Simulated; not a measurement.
`C[CH](C)[GeH]` + `CNB(F)S` → `CN(C)B(F)S` + `C[CH2][GeH]`  (substitution at a C–C bond)

Calculated with an electronic-structure code (gas phase, PBE0-D4/def2-TZVP geometries, no zero-point term in ΔE). CCSD(T)/CBS is the MP2 limit (def2-TZVPP, def2-QZVPP) plus CCSD(T) − MP2 in def2-TZVPP, frozen cores. Functionals use def2-TZVPP. B3LYP here is the variant with VWN-RPA as its local correlation; programs differ in this. For Ge outer-core shells are correlated without core-valence functions, which leaves a few kJ/mol of doubt a bond. Scalar relativity is left out up to krypton. Each species was taken in one conformer, which may not be the lowest.

```json
{"level": "PBE0-D4", "ΔE (kJ/mol)": "20.2"}
{"level": "B3LYP", "ΔE (kJ/mol)": "18.5"}
{"level": "SCS-MP2/def2-QZVPP", "ΔE (kJ/mol)": "21.9"}
{"level": "HF/CBS(def2)", "ΔE (kJ/mol)": "19.2"}
```

Problem. What does CCSD(T)/CBS give? (Estimate.)

Solution. The program gave: +22.4 kJ/mol. The listed levels differ from it by -2.2, -3.9, -0.5, -3.2 kJ/mol.

Largest T1 diagnostic among the species: 0.012.

CCSD(T)/CBS has its own doubt, a few kJ/mol and more with outer-core shells, so smaller differences from it don't rank the levels.

Wall times of runs on species here: PBE0-D4/def2-TZVP vibrational analysis (2 runs), 28 s to 2.4 min each. They ran on 4 threads of AMD EPYC 9R45 or Arm Neoverse V2. Shared hosts; development build.
